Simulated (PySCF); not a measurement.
B3LYP has the VWN-RPA correlation part, as in Gaussian. 

All values below come from B3LYP-D3(BJ)/def2-TZVP in PySCF 2.14.0.

```python
import json, numpy as np
from pyscf import gto, dft
from fastk import lowrank_exchange
atoms = """
Si    -1.212138    -1.834184    -0.570956
Si     0.155275    -0.317478     0.581910
Si    -0.990445     1.687468     0.981510
Si     2.031189     0.160135    -0.728458
Cl     3.085916     1.734454     0.127257
H     -2.398727    -2.187165     0.245028
H     -1.669809    -1.208852    -1.835320
H     -0.466796    -3.074278    -0.897057
H      0.610011    -0.917331     1.864005
H     -2.264216     1.420099     1.692982
H     -0.164451     2.610875     1.792682
H     -1.297926     2.324953    -0.321617
H      2.959839    -0.986358    -0.846705
H      1.622275     0.587663    -2.085263
"""
def scf(charge, spin, dm0=None):
    mol = gto.M(atom=atoms, basis='def2-tzvp', ecp={}, charge=charge, spin=spin, verbose=4, max_memory=5040)
    mf = dft.KS(mol, xc='b3lyp').density_fit(auxbasis="def2-universal-jkfit")
    mf.disp = 'd3bj'
    mf.grids.level = 3
    mf.conv_tol = 1e-8
    mf.max_cycle = 60
    mf.kernel(dm0)
    if not mf.converged:
        mf = mf.newton().run(mf.mo_coeff, mf.mo_occ).undo_soscf()
    return mf
mf = scf(0, 0)
lowrank_exchange(mf)  # same exchange matrices as the stock routine, built faster for response steps
e, occ = np.ravel(mf.mo_energy), np.ravel(mf.mo_occ)
ev = 27.211386245988
occupied, empty = np.sort(e[occ > 0]) * ev, np.sort(e[occ == 0]) * ev
print("highest occupied levels (eV):", np.round(occupied[-6:], 3))
print("lowest empty levels (eV):", np.round(empty[:6], 3))
res = dict(converged=bool(mf.converged), energy=mf.e_tot, dispersion=float(mf.get_dispersion()) if mf.do_disp() else 0.0, nlc=bool(mf.do_nlc()), nao=mf.mol.nao, cycles=mf.cycles,
           occupied=occupied[-8:].tolist(), empty=empty[:8].tolist(), dipole=mf.dip_moment().tolist(), s2=float(mf.spin_square()[0]),
           mulliken=mf.mulliken_pop(verbose=3)[1].tolist(), meta_lowdin=mf.mulliken_meta(verbose=3)[1].tolist())
mf.grids = dft.gen_grid.Grids(mf.mol).set(level=1).build()  # coarser grid for the response steps
for singlet, n in ((True, 6), (False, 3)):
    td = mf.TDA(); td.singlet = singlet; td.nstates = n; td.conv_tol = 1e-4; td.kernel(); td.analyze(verbose=3)
    res["singlets" if singlet else "triplets"] = dict(e=(td.e * ev).tolist(), converged=np.ravel(td.converged).tolist(), f=td.oscillator_strength().tolist() if singlet else None)
dm = mf.make_rdm1()
res["vertical"] = []
for charge, spin in [(1, 1)]:
    ion = scf(charge, spin, np.array([dm / 2, dm / 2]) if dm.ndim == 2 else dm.sum(0))
    res["vertical"].append(dict(charge=charge, spin=spin, energy=ion.e_tot, converged=bool(ion.converged), s2=float(ion.spin_square()[0]), homo=float(np.ravel(ion.mo_energy)[np.ravel(ion.mo_occ) > 0].max() * ev)))
json.dump(res, open("result.json", "w"))
```

Output (fastk is a local helper that only speeds up exchange builds; the second block of atomic charges is the meta-Löwdin one):

```
nuclear repulsion = 483.817844642485
number of shells = 101
number of NR pGTOs = 387
number of NR cGTOs = 239
basis = def2-tzvp
ecp = {}

******** <class 'pyscf.df.df_jk.DFRKS'> ********
method = DFRKS
initial guess = minao
damping factor = 0
level_shift factor = 0
DIIS = <class 'pyscf.scf.diis.CDIIS'>
diis_start_cycle = 1
diis_space = 8
diis_damp = 0
SCF conv_tol = 1e-08
SCF conv_tol_grad = None
SCF max_cycles = 60
direct_scf = False
XC library pyscf.dft.libxc version 7.1.2
    S. Lehtola, C. Steigemann, M. J. T. Oliveira, and M. A. L. Marques,  SoftwareX 7, 1–5 (2018)
XC functionals = b3lyp
    P. J. Stephens, F. J. Devlin, C. F. Chabalowski, and M. J. Frisch,  J. Phys. Chem. 98, 11623 (1994)
radial grids:
    Treutler-Ahlrichs [JCP 102, 346 (1995); DOI:10.1063/1.469408] (M4) radial grids

becke partition: Becke, JCP 88, 2547 (1988); DOI:10.1063/1.454033
grids dens level: 3
symmetrized grids: False
small_rho_cutoff = 0
Initial guess from minao.
tot grids = 183872
******** <class 'pyscf.df.df.DF'> ********
auxbasis = def2-universal-jkfit
Calc dispersion correction with DFTD3.
Parameters: xc=b3lyp, version=d3bj, atm=False
init E= -1623.61025132762
  HOMO = -0.286448913056017  LUMO = -0.0686490365585391  gap/eV = 5.92664
cycle= 1 E= -1623.78844943888  delta_E= -0.178  |g|= 0.296  |ddm|= 2.69
  HOMO = -0.272987171856671  LUMO = -0.047680774447199  gap/eV = 6.13090
cycle= 2 E= -1623.78344370881  delta_E= 0.00501  |g|= 0.317  |ddm|= 0.522
  HOMO = -0.279469168969855  LUMO = -0.0353578637216645  gap/eV = 6.64261
cycle= 3 E= -1623.80832100143  delta_E= -0.0249  |g|= 0.0538  |ddm|= 0.318
  HOMO = -0.28502918186251  LUMO = -0.0404185569507936  gap/eV = 6.65619
cycle= 4 E= -1623.80901946641  delta_E= -0.000698  |g|= 0.0125  |ddm|= 0.0482
  HOMO = -0.283951306278352  LUMO = -0.0391822839379134  gap/eV = 6.66050
cycle= 5 E= -1623.80906005301  delta_E= -4.06e-05  |g|= 0.00441  |ddm|= 0.0138
  HOMO = -0.284344607556145  LUMO = -0.03948977140483  gap/eV = 6.66284
cycle= 6 E= -1623.80906577858  delta_E= -5.73e-06  |g|= 0.000868  |ddm|= 0.00466
  HOMO = -0.284287068793279  LUMO = -0.0394451679204927  gap/eV = 6.66249
cycle= 7 E= -1623.80906600075  delta_E= -2.22e-07  |g|= 0.000167  |ddm|= 0.000969
  HOMO = -0.28427483436862  LUMO = -0.0394352561685442  gap/eV = 6.66242
cycle= 8 E= -1623.80906600888  delta_E= -8.13e-09  |g|= 3.76e-05  |ddm|= 0.00018
  HOMO = -0.284281615358453  LUMO = -0.0394415145646375  gap/eV = 6.66244
Extra cycle  E= -1623.80906600878  delta_E= 1.05e-10  |g|= 4.07e-05  |ddm|= 7.54e-05
converged SCF energy = -1623.80906600878
highest occupied levels (eV): [-9.79  -9.474 -8.967 -8.69  -7.984 -7.736]
lowest empty levels (eV): [-1.073 -0.533 -0.51  -0.049  0.057  0.109]
Calc dispersion correction with DFTD3.
Parameters: xc=b3lyp, version=d3bj, atm=False
Dipole moment(X, Y, Z, Debye): -0.96700, -1.01752, -0.17523
 ** Mulliken atomic charges  **
charge of    0Si =      0.11012
charge of    1Si =      0.04189
charge of    2Si =      0.12065
charge of    3Si =      0.30747
charge of    4Cl =     -0.25848
charge of    5H =     -0.03600
charge of    6H =     -0.03764
charge of    7H =     -0.03822
charge of    8H =     -0.03151
charge of    9H =     -0.03969
charge of   10H =     -0.02824
charge of   11H =     -0.03891
charge of   12H =     -0.03433
charge of   13H =     -0.03709
 ** Mulliken atomic charges  **
charge of    0Si =      0.25885
charge of    1Si =      0.02179
charge of    2Si =      0.26495
charge of    3Si =      0.48270
charge of    4Cl =     -0.30863
charge of    5H =     -0.07780
charge of    6H =     -0.08257
charge of    7H =     -0.08068
charge of    8H =     -0.06158
charge of    9H =     -0.08118
charge of   10H =     -0.07380
charge of   11H =     -0.08260
charge of   12H =     -0.08753
charge of   13H =     -0.09192
tot grids = 54216

******** <class 'pyscf.tdscf.rks.TDA'> for <class 'pyscf.df.df_jk.DFRKS'> ********
nstates = 6 singlet
deg_eia_thresh = 1.000e-03
wfnsym = None
conv_tol = 0.0001
eigh lindep = 1e-12
eigh level_shift = 0
eigh max_cycle = 100

Excitation energies (eV)
[5.77316888 6.06827419 6.2898428  6.45068677 6.58202699 6.71518192]

** Singlet excitation energies and oscillator strengths **
Excited State   1:      5.77317 eV    214.76 nm  f=0.0318
Excited State   2:      6.06827 eV    204.32 nm  f=0.0134
Excited State   3:      6.28984 eV    197.12 nm  f=0.0097
Excited State   4:      6.45069 eV    192.20 nm  f=0.0176
Excited State   5:      6.58203 eV    188.37 nm  f=0.0037
Excited State   6:      6.71518 eV    184.63 nm  f=0.1083

******** <class 'pyscf.tdscf.rks.TDA'> for <class 'pyscf.df.df_jk.DFRKS'> ********
nstates = 3 triplet
deg_eia_thresh = 1.000e-03
wfnsym = None
conv_tol = 0.0001
eigh lindep = 1e-12
eigh level_shift = 0
eigh max_cycle = 100

Excitation energies (eV)
[5.14240504 5.57257633 5.71933866]

** Triplet excitation energies and oscillator strengths **
Excited State   1:      5.14241 eV    241.10 nm  f=0.0000
Excited State   2:      5.57258 eV    222.49 nm  f=0.0000
Excited State   3:      5.71934 eV    216.78 nm  f=0.0000

nuclear repulsion = 483.817844642485
number of shells = 101
number of NR pGTOs = 387
number of NR cGTOs = 239
basis = def2-tzvp
ecp = {}

******** <class 'pyscf.df.df_jk.DFUKS'> ********
method = DFUKS
initial guess = minao
damping factor = 0
level_shift factor = 0
DIIS = <class 'pyscf.scf.diis.CDIIS'>
diis_start_cycle = 1
diis_space = 8
diis_damp = 0
SCF conv_tol = 1e-08
SCF conv_tol_grad = None
SCF max_cycles = 60
direct_scf = False
number electrons alpha = 41  beta = 40
XC library pyscf.dft.libxc version 7.1.2
    S. Lehtola, C. Steigemann, M. J. T. Oliveira, and M. A. L. Marques,  SoftwareX 7, 1–5 (2018)
XC functionals = b3lyp
    P. J. Stephens, F. J. Devlin, C. F. Chabalowski, and M. J. Frisch,  J. Phys. Chem. 98, 11623 (1994)
radial grids:
    Treutler-Ahlrichs [JCP 102, 346 (1995); DOI:10.1063/1.469408] (M4) radial grids

becke partition: Becke, JCP 88, 2547 (1988); DOI:10.1063/1.454033
grids dens level: 3
symmetrized grids: False
small_rho_cutoff = 0
tot grids = 183872
******** <class 'pyscf.df.df.DF'> ********
auxbasis = def2-universal-jkfit
Calc dispersion correction with DFTD3.
Parameters: xc=b3lyp, version=d3bj, atm=False
init E= -1623.80906600878
  alpha nocc = 41  HOMO = -0.284275171753112  LUMO = -0.0394350437638714
  beta  nocc = 40  HOMO = -0.293399907954101  LUMO = -0.284275171753112

WARN: HOMO -0.284275171753112 >= LUMO -0.284275171753112

cycle= 1 E= -1623.42820899795  delta_E= 0.381  |g|= 0.179  |ddm|= 0.504
  alpha nocc = 41  HOMO = -0.499963385365089  LUMO = -0.264019087775846
  beta  nocc = 40  HOMO = -0.496227452691595  LUMO = -0.473360823302654
  HOMO = -0.496227452692  LUMO = -0.473360823303  gap/eV = 0.62223
cycle= 2 E= -1623.4154231763  delta_E= 0.0128  |g|= 0.235  |ddm|= 0.514
  alpha nocc = 41  HOMO = -0.471622037851067  LUMO = -0.216716903601355
  beta  nocc = 40  HOMO = -0.465426878130035  LUMO = -0.425821622436324
  HOMO = -0.46542687813  LUMO = -0.425821622436  gap/eV = 1.07771
cycle= 3 E= -1623.45710747108  delta_E= -0.0417  |g|= 0.0401  |ddm|= 0.248
  alpha nocc = 41  HOMO = -0.468669803547488  LUMO = -0.214044425117514
  beta  nocc = 40  HOMO = -0.462333207281787  LUMO = -0.419915006983416
  HOMO = -0.462333207282  LUMO = -0.419915006983  gap/eV = 1.15426
cycle= 4 E= -1623.4579002355  delta_E= -0.000793  |g|= 0.0191  |ddm|= 0.0485
  alpha nocc = 41  HOMO = -0.467259630103868  LUMO = -0.212503804720398
  beta  nocc = 40  HOMO = -0.460892059406824  LUMO = -0.417539990979453
  HOMO = -0.460892059407  LUMO = -0.417539990979  gap/eV = 1.17967
cycle= 5 E= -1623.45809532841  delta_E= -0.000195  |g|= 0.00799  |ddm|= 0.0235
  alpha nocc = 41  HOMO = -0.468175684197224  LUMO = -0.212607756024446
  beta  nocc = 40  HOMO = -0.46174475941654  LUMO = -0.417191035252355
  HOMO = -0.461744759417  LUMO = -0.417191035252  gap/eV = 1.21237
cycle= 6 E= -1623.45813806302  delta_E= -4.27e-05  |g|= 0.00297  |ddm|= 0.0103
  alpha nocc = 41  HOMO = -0.467889469827511  LUMO = -0.212801197118581
  beta  nocc = 40  HOMO = -0.461467742009841  LUMO = -0.417070050449365
  HOMO = -0.46146774201  LUMO = -0.417070050449  gap/eV = 1.20812
cycle= 7 E= -1623.45814605732  delta_E= -7.99e-06  |g|= 0.00127  |ddm|= 0.00448
  alpha nocc = 41  HOMO = -0.46812092895777  LUMO = -0.212832794200483
  beta  nocc = 40  HOMO = -0.461686995930805  LUMO = -0.417075035553697
  HOMO = -0.461686995931  LUMO = -0.417075035554  gap/eV = 1.21395
cycle= 8 E= -1623.4581475224  delta_E= -1.47e-06  |g|= 0.000326  |ddm|= 0.00164
  alpha nocc = 41  HOMO = -0.468148769373999  LUMO = -0.212849800628217
  beta  nocc = 40  HOMO = -0.461703128450097  LUMO = -0.417070305731222
  HOMO = -0.46170312845  LUMO = -0.417070305731  gap/eV = 1.21452
cycle= 9 E= -1623.45814768345  delta_E= -1.61e-07  |g|= 0.000181  |ddm|= 0.000703
  alpha nocc = 41  HOMO = -0.468152053565882  LUMO = -0.212843857012673
  beta  nocc = 40  HOMO = -0.46170148352962  LUMO = -0.417060179525595
  HOMO = -0.46170148353  LUMO = -0.417060179526  gap/eV = 1.21475
cycle= 10 E= -1623.45814772345  delta_E= -4e-08  |g|= 8.2e-05  |ddm|= 0.00031
  alpha nocc = 41  HOMO = -0.468170030793218  LUMO = -0.212839280237978
  beta  nocc = 40  HOMO = -0.461712852668636  LUMO = -0.417061801534857
  HOMO = -0.461712852669  LUMO = -0.417061801535  gap/eV = 1.21502
cycle= 11 E= -1623.45814773835  delta_E= -1.49e-08  |g|= 2.74e-05  |ddm|= 0.000226
  alpha nocc = 41  HOMO = -0.468176404198946  LUMO = -0.212842449457418
  beta  nocc = 40  HOMO = -0.461716536780607  LUMO = -0.417065511791854
  HOMO = -0.461716536781  LUMO = -0.417065511792  gap/eV = 1.21502
cycle= 12 E= -1623.45814774329  delta_E= -4.94e-09  |g|= 2.72e-05  |ddm|= 0.000159
  alpha nocc = 41  HOMO = -0.468177577349416  LUMO = -0.212837621720424
  beta  nocc = 40  HOMO = -0.461715760095117  LUMO = -0.417061710643644
  HOMO = -0.461715760095  LUMO = -0.417061710644  gap/eV = 1.21510
Extra cycle  E= -1623.45814774598  delta_E= -2.7e-09  |g|= 1.94e-05  |ddm|= 0.000101
converged SCF energy = -1623.45814774598  <S^2> = 0.75524267  2S+1 = 2.0052358
```

Cost: about 6 core-minutes (a rough figure).
